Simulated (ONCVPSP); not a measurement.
# How hard is this americium ONCV potential?

- Element: americium (Am)
- Generator: ONCVPSP 4.0.1
- Type: optimised norm-conserving Vanderbilt (ONCV)
- Functional: PBE
- Relativity: fully relativistic
- Frozen core: [Xe] 4f14 5d10
- Valence charge: 17
- Reference configuration: 5f7 6s2 6p6 7s2
- Partial waves: 6s+7s: rc 2.35 bohr, ncon 4, nbas 8, qcut 6.7 1/bohr, 3 projectors, debl 2.8 Ha; 6p: rc 2.70 bohr, ncon 4, nbas 8, qcut 4.7 1/bohr, 3 projectors, debl 1.7 Ha; d scattering state at 0.29 Ha: rc 2.35 bohr, ncon 4, nbas 8, qcut 3.9 1/bohr, 2 projectors, debl 2.8 Ha; 5f: rc 1.40 bohr, ncon 4, nbas 9, qcut 12.9 1/bohr, 2 projectors, debl 2.8 Ha
- Local potential: polynomial inside 1.05 bohr (lpopt 5, dvloc0 1 Ha)
- Core correction: polynomial model core, fcfact 0.55

Open shells are filled in proportion to 2j + 1.

In the d channel the program set the typed energies aside and used 0.050, 2.850 Ha (j = l + 1/2; the other j can differ).

**Question.** For each optimised wave give the share of its norm inside rc, the residual kinetic energy above qcut (Ha) and the cutoffs (Ha) for errors of 10, 1, 0.1 and 0.01 mHa per electron.

**Answer.**

| wave | norm inside rc | residual KE | 10 mHa | 1 mHa | 0.1 mHa | 0.01 mHa |
| --- | --- | --- | --- | --- | --- | --- |
| 6s | 0.970 | 1.9e-08 | 9.6 | 12.7 | 15.3 | 17.5 |
| 7s | 0.078 | 9.8e-09 | 7.4 | 11.5 | 14.7 | 17.2 |
| s projector 3 | 0.144 | 2.4e-07 | 12.1 | 15.5 | 18.1 | 19.9 |
| 6p j=3/2 | 0.908 | 1.8e-06 | 3.6 | 4.9 | 6.1 | 9.5 |
| p projector 2 j=3/2 | 0.165 | 2.9e-05 | 3.6 | 5.6 | 9.8 | 17.5 |
| p projector 3 j=3/2 | 0.176 | 3.1e-04 | 6.0 | 9.3 | 16.2 | 36.1 |
| 6p j=1/2 | 0.969 | 2.6e-07 | 5.4 | 7.0 | 8.4 | 9.5 |
| p projector 2 j=1/2 | 0.214 | 1.2e-05 | 5.0 | 6.5 | 7.7 | 11.9 |
| p projector 3 j=1/2 | 0.184 | 1.5e-04 | 5.6 | 6.8 | 13.2 | 31.7 |
| d projector 1 j=5/2 | 0.436 | 7.3e-05 | 3.8 | 5.2 | 7.4 | 36.6 |
| d projector 2 j=5/2 | 0.167 | 2.9e-03 | 6.1 | 9.4 | 33.3 | 52.1 |
| d projector 1 j=3/2 | 0.476 | 5.0e-05 | 4.2 | 5.7 | 7.3 | 27.5 |
| d projector 2 j=3/2 | 0.176 | 1.5e-03 | 6.5 | 8.7 | 32.7 | 52.7 |
| 5f j=7/2 | 0.614 | 3.2e-06 | 48.0 | 58.3 | 66.8 | 74.8 |
| f projector 2 j=7/2 | 0.074 | 3.2e-07 | 45.8 | 57.6 | 67.0 | 74.2 |
| 5f j=5/2 | 0.646 | 7.5e-07 | 48.7 | 58.9 | 67.2 | 73.8 |
| f projector 2 j=5/2 | 0.073 | 3.5e-07 | 46.4 | 58.1 | 67.4 | 74.5 |

The occupied waves need 59 Ha and 67 Ha for 1 and 0.1 mHa. Note: ghosts flagged at negative energy: s at -304.5 eV, p3/2 at -9.6 eV; GHOST(+) flagged for p1/2 at 33.3 eV, d5/2 at 68.7 eV, d3/2 at 81.2 eV. A true bound ghost makes a file unfit for plane-wave use. 1 of 4 tests not solved or not reliable.

The ONCVPSP run behind this took 12 s of wall time on one thread (processor not recorded).
